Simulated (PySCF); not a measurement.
Al2(mu-OMe)2(F)4 (C2H6Al2F4O2), SMILES C[O][Al]([F])[F].[F][Al]([O]C)[F] (of the two monomers; the molecule is their bridged dimer), neutral, multiplicity 1.

The structure is a stationary point at r2SCAN-D4/def2-SVP. The isomer is the one that the SMILES or the coordinates give; other isomers of the formula were not compared. The values are those of a single conformer.

The numbers are results of B3LYP/def2-SVP (PySCF), not measurements.

Gas-phase values at a fixed geometry.

The total energy is -1114.39650 hartree. The point group comes out as C2h and the highest occupied level is -9.51 eV. The lowest empty level is -0.55 eV and the orbital gap comes out as 8.96 eV. The dipole moment is 0.00 D. The quadrupole, principal values (traceless, Buckingham form, about the centre of nuclear charge) is -19.54, -11.71, 31.25 D·Å and the mean static polarisability is 56.4 bohr³ (8.36 Å³). The polarisability, principal values is 50.2, 55.3, 63.9 bohr³.
